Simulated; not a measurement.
**Redistribution: CBr2Cl2 + CBrCl2F → CBrCl3 + CBr2ClF**

Species: CBr2Cl2 (dibromodichloromethane) `ClC(Cl)(Br)Br`, singlet; CBrCl2F `FC(Cl)(Cl)Br`, singlet; CBrCl3 (bromotrichloromethane) `ClC(Cl)(Cl)Br`, singlet; CBr2ClF (dibromochlorofluoromethane) `FC(Cl)(Br)Br`, singlet. The partners trade Br for Cl; both sit on C, so the bond types are kept.

Shapes, held fixed at every level: PBE0-D4/def2-TZVP. Programs: an electronic-structure code. The zero-point and thermal change to 298 K, harmonic and unscaled (PBE0-D4/def2-TZVP), is -0.1 kJ/mol.

**Question.** Estimate the reaction enthalpy at 298 K.

**Answer.** From tabulated heats of formation (Active Thermochemical Tables), ΔH(298 K) = +6.2 kJ/mol. All levels lie within 4 kJ/mol, near the uncertainty of the heats themselves, so they can't be ranked here. Relativity is left out for Br. Outer-core shells of Br are correlated in most correlated rows, in sets that cover them unevenly. Core time is wall time times threads, on shared x86 and Arm servers, and rough.

```
                level                    kind  ΔH (kJ/mol)  computed − measured core time (all species)
          HF/def2-SVP            Hartree–Fock         +4.8                 -1.4                       –
  BHLYP-D4/def2-TZVPP           global hybrid         +2.9                 -3.3                    43 s
r2SCAN0-D4/def2-TZVPP           global hybrid         +2.4                 -3.8                    76 s
   wB97M-V/def2-TZVPP  range-separated hybrid         +2.4                 -3.8                 2.3 min
   wB97X-V/def2-TZVPP  range-separated hybrid         +2.4                 -3.8                    93 s
     CCSD(T)/def2-SVP   coupled cluster or CI         +4.7                 -1.4                    56 s
      CCSD/def2-TZVPP   coupled cluster or CI         +3.1                 -3.0                       –
   CCSD(T)/def2-TZVPP   coupled cluster or CI         +3.1                 -3.1                  14 min
```

Wall-clock times with 5 atoms in the input: BHLYP-D4/def2-TZVPP single point (4 runs), 0.95 to 3.6 s each; CCSD(T)/def2-SVP single point (4 runs), 1.4 to 6.5 s each; r2SCAN0-D4/def2-TZVPP single point (4 runs), 1.5 to 6.5 s each; wB97X-V/def2-TZVPP single point (4 runs), 2.1 to 7.5 s each; wB97M-V/def2-TZVPP single point (4 runs), 3.1 to 12 s each; CCSD(T)/def2-TZVPP single point (4 runs), 24 s to 1.9 min each; PBE0-D4/def2-TZVP vibrational analysis (4 runs), 30 to 84 s each. They ran on 4 threads of Arm Neoverse V1 (where recorded). This isn't a like-for-like benchmark. Some hosts were shared with other jobs. The program was a development build.
